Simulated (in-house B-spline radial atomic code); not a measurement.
Ionisation energies along the 87-electron series, configuration [Rn] 7s1, as differences of self-consistent energies. NIST's values go from ground level to ground level; the uncertainty of those that are theory runs from under 0.1 % in few-electron ions to several per cent in heavy many-electron ones. Computed with a radial B-spline atomic code at the basis-set limit: non-relativistic Hartree-Fock, average of the configuration, point nuclei.

This level leaves out relativity, spin-orbit splitting included, which matters for heavy ions.

```
 ion     configuration after  ionisation energy (eV)  IE/(q+1)² (eV)  -ε less Coulomb ΔSCF (eV)  tabulated value (eV)  tabulated kind  computed minus tabulated (eV)
  Fr  [Xe] 4f14 5d10 6s2 6p6                   3.199          3.1989                   0.009604              4.072741        measured                         -0.874
 Ra+  [Xe] 4f14 5d10 6s2 6p6                   8.544           2.136                   0.021554              10.14718        measured                         -1.603
Ac2+  [Xe] 4f14 5d10 6s2 6p6                  15.125          1.6805                   0.030085                17.436  semi-empirical                         -2.311
```

Problem. How far is this level of theory from the measured and semi-empirical values?

Solution. Over those 3 rows the differences run from -2.31 to -0.874 eV (mean absolute value 1.6 eV). The calculation leaves out relativity, correlation and, in open shells, the multiplet splittings that an average leaves out.

Time and hardware: 6 timed runs behind this needed 0.1 to 0.2 s of wall time each (median 0.11 s), on one thread (processor not recorded).
